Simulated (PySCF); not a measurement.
Isomers of C10H22N2Si, from PySCF, PBE0-D3(BJ)/def2-SVP geometry optimisation, gas phase. One conformer each, no zero-point energy, no frequencies.

Question: Which is lowest in electronic energy at this level?
A. Si(vinyl)2(NMeEt)2, `C=C[Si](C=C)(N(C)CC)N(C)CC`: A = 774.2, B = 541.4, C = 485.6 MHz, dipole 0.24 D
B. SiMe2(pyrrolidide)2, `C[Si](C)(N1CCCC1)N1CCCC1`: A = 993.8, B = 481.3, C = 417.7 MHz, dipole 0.46 D
C. Si(vinyl)2(NHiPr)2, `C=C[Si](C=C)(NC(C)C)NC(C)C`: A = 775.4, B = 555.4, C = 415.1 MHz, dipole 0.01 D

Answer: B. That is `C[Si](C)(N1CCCC1)N1CCCC1` (SiMe2(pyrrolidide)2), 38.4 kcal/mol below the next.

| SMILES | mapped SMILES | E (Eh) | relative (kcal/mol) | relative (kJ/mol) | dipole (D) |
| --- | --- | --- | --- | --- | --- |
| C[Si](C)(N1CCCC1)N1CCCC1 | – | -792.23324 | 0.0 | 0.0 | 0.46 |
| C=C[Si](C=C)(NC(C)C)NC(C)C | – | -792.17210 | 38.4 | 160.5 | 0.01 |
| C=C[Si](C=C)(N(C)CC)N(C)CC | – | -792.15129 | 51.4 | 215.2 | 0.24 |

Cost: 3 timed runs behind this (PBE0-D3(BJ)/def2-SVP geometry optimisation; inputs of 35 atoms) took 5.2 to 6.2 min of wall time each, on 2 threads of AMD EPYC 9R45 or Intel Xeon 6975P-C. The hosts were shared with other jobs.
